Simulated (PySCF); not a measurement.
Isomers of C6H8OSSi.

All values: PBE0/pcSseg-1 (PySCF) at GFN2-xTB geometries, gas phase, one conformer each.

Question: Rank by the highest Hirshfeld charge on any atom, lowest value first.
A. `[SiH3:1][O:2]/[CH:3]=[CH:4]\[c:5]1[cH:6][cH:7][cH:8][s:9]1` with Si1–O2–C3–C4 179°, C3–C4–C5–C6 180°
B. `[CH:1]#[C:2][C:3](=[C:4]=[S:5])[SiH2:6][O:7][CH2:8][CH3:9]` with C2–C3–Si6–O7 -172°, C3–Si6–O7–C8 177°, Si6–O7–C8–C9 -173°
C. `[CH:1]#[C:2][C@@H:3]1[CH2:4][S:5][Si@@H:6]([OH:7])[C:8]1=[CH2:9]` with S5–Si6–O7–H 36°, C2–C3–C4–S5 -173°, C3–C4–S5–Si6 42°, C4–S5–Si6–O7 -145°, S5–Si6–C8–C9 -179°
D. `[O:1]=[CH:2][SiH2:3][CH2:4][c:5]1[cH:6][cH:7][cH:8][s:9]1` with O1–C2–Si3–C4 119°, C2–Si3–C4–C5 54°, Si3–C4–C5–C6 -97°
E. `[cH:1]1[cH:2][s:3][c:4]([C@@H:5]2[O:6][CH2:7][SiH2:8]2)[cH:9]1` with S3–C4–C5–O6 -166°

Answer: D (+0.339 e), E (+0.350 e), C (+0.385 e), A (+0.399 e), B (+0.413 e).

Question: Rank by HOMO energy, lowest first.
A. `[SiH3:1][O:2]/[CH:3]=[CH:4]\[c:5]1[cH:6][cH:7][cH:8][s:9]1` with Si1–O2–C3–C4 179°, C3–C4–C5–C6 180°
B. `[CH:1]#[C:2][C@@H:3]1[CH2:4][S:5][Si@@H:6]([OH:7])[C:8]1=[CH2:9]` with S5–Si6–O7–H 36°, C2–C3–C4–S5 -173°, C3–C4–S5–Si6 42°, C4–S5–Si6–O7 -145°, S5–Si6–C8–C9 -179°
C. `[O:1]=[CH:2][SiH2:3][CH2:4][c:5]1[cH:6][cH:7][cH:8][s:9]1` with O1–C2–Si3–C4 119°, C2–Si3–C4–C5 54°, Si3–C4–C5–C6 -97°
D. `[cH:1]1[cH:2][s:3][c:4]([C@@H:5]2[O:6][CH2:7][SiH2:8]2)[cH:9]1` with S3–C4–C5–O6 -166°

Answer: B (-7.03 eV), C (-6.57 eV), D (-6.33 eV), A (-5.81 eV).

Question: Rank by dipole moment, lowest first.
A. `[CH:1]#[C:2][C@@H:3]1[CH2:4][S:5][Si@@H:6]([OH:7])[C:8]1=[CH2:9]` with S5–Si6–O7–H 36°, C2–C3–C4–S5 -173°, C3–C4–S5–Si6 42°, C4–S5–Si6–O7 -145°, S5–Si6–C8–C9 -179°
B. `[CH:1]#[C:2][C:3](=[C:4]=[S:5])[SiH2:6][CH2:7][O:8][CH3:9]` with C2–C3–Si6–C7 178°, C3–Si6–C7–O8 63°, Si6–C7–O8–C9 -175°
C. `[CH:1]#[C:2][C:3](=[C:4]=[S:5])[SiH2:6][O:7][CH2:8][CH3:9]` with C2–C3–Si6–O7 -172°, C3–Si6–O7–C8 177°, Si6–O7–C8–C9 -173°
D. `[SiH3:1][O:2]/[CH:3]=[CH:4]\[c:5]1[cH:6][cH:7][cH:8][s:9]1` with Si1–O2–C3–C4 179°, C3–C4–C5–C6 180°

Answer: D (1.54 D), A (1.82 D), B (2.17 D), C (2.32 D).

All values together:

```csv
SMILES,μ (D),HOMO (eV),LUMO (eV),lowest IAO charge (e),highest IAO charge (e),lowest Hirshfeld charge (e),highest Hirshfeld charge (e)
O=C[SiH2]Cc1cccs1,2.21,-6.57,-1.45,-0.533 (C),+0.713 (Si),-0.215 (O),+0.339 (Si)
c1csc([C@@H]2OC[SiH2]2)c1,2.12,-6.33,-0.64,-0.399 (O),+0.709 (Si),-0.149 (O),+0.350 (Si)
C#CC(=C=S)[SiH2]OCC,2.32,-6.35,-2.25,-0.648 (O),+1.073 (Si),-0.215 (O),+0.413 (Si)
C#C[C@@H]1CS[Si@@H](O)C1=C,1.82,-7.03,-0.83,-0.778 (O),+1.055 (Si),-0.302 (O),+0.385 (Si)
C#CC(=C=S)[SiH2]COC,2.17,-6.36,-2.27,-0.390 (O),+0.831 (Si),-0.140 (O),+0.360 (Si)
[SiH3]O/C=C\c1cccs1,1.54,-5.81,-0.80,-0.579 (O),+0.877 (Si),-0.179 (O),+0.399 (Si)
```

Conformers: `[O:1]=[CH:2][SiH2:3][CH2:4][c:5]1[cH:6][cH:7][cH:8][s:9]1` with O1–C2–Si3–C4 119°, C2–Si3–C4–C5 54°, Si3–C4–C5–C6 -97°; `[cH:1]1[cH:2][s:3][c:4]([C@@H:5]2[O:6][CH2:7][SiH2:8]2)[cH:9]1` with S3–C4–C5–O6 -166°; `[CH:1]#[C:2][C:3](=[C:4]=[S:5])[SiH2:6][O:7][CH2:8][CH3:9]` with C2–C3–Si6–O7 -172°, C3–Si6–O7–C8 177°, Si6–O7–C8–C9 -173°; `[CH:1]#[C:2][C@@H:3]1[CH2:4][S:5][Si@@H:6]([OH:7])[C:8]1=[CH2:9]` with S5–Si6–O7–H 36°, C2–C3–C4–S5 -173°, C3–C4–S5–Si6 42°, C4–S5–Si6–O7 -145°, S5–Si6–C8–C9 -179°; `[CH:1]#[C:2][C:3](=[C:4]=[S:5])[SiH2:6][CH2:7][O:8][CH3:9]` with C2–C3–Si6–C7 178°, C3–Si6–C7–O8 63°, Si6–C7–O8–C9 -175°; `[SiH3:1][O:2]/[CH:3]=[CH:4]\[c:5]1[cH:6][cH:7][cH:8][s:9]1` with Si1–O2–C3–C4 179°, C3–C4–C5–C6 180°.

Run times: 6 timed runs behind this (PBE0/pcSseg-1 NMR shielding; inputs of 17 atoms) needed 49 to 86 s of wall time each (median 76 s), on one thread of Arm Neoverse N1 or Arm Neoverse V1. The hosts were shared with other jobs, which can slow a run.
